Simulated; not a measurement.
Input:

Input:
```yaml
crystal:
  periodic: [false, false, false]
  atoms:
    - {symbol: C, position_ang: [-2.35417190, 0.07608942, -0.07374204]}
    - {symbol: C, position_ang: [-1.13845496, 0.18525793, 0.47864528]}
    - {symbol: C, position_ang: [0.10161686, -0.69758492, 0.18502119]}
    - {symbol: C, position_ang: [1.30038884, 0.05204366, -0.18558989]}
    - {symbol: N, position_ang: [2.22369139, 0.68716770, -0.46635726]}
    - {symbol: H, position_ang: [-2.33933676, -0.74094104, -0.83540601]}
    - {symbol: H, position_ang: [-0.91162219, 0.93051683, 1.25082103]}
    - {symbol: H, position_ang: [-0.14448421, -1.38124696, -0.63127198]}
    - {symbol: H, position_ang: [0.37333025, -1.31333932, 1.05435056]}
basis:
  gaussian:
    orbitals: cc-pVQZ
hamiltonian:
  xc: pbe
total_charge: -1
magnetization: {spin_polarized: false}
correlation: {method: rpa, electrons: outside_noble_gas}
```

Q: Predict the final energy.

A: -209.61914 Eh (RPA@PBE/cc-pVQZ). The basis has 395 functions. The run takes about 60 core-seconds (a rough figure).

It need not be the lowest isomer of its formula. Whether it binds its extra electron was not tested at this geometry.
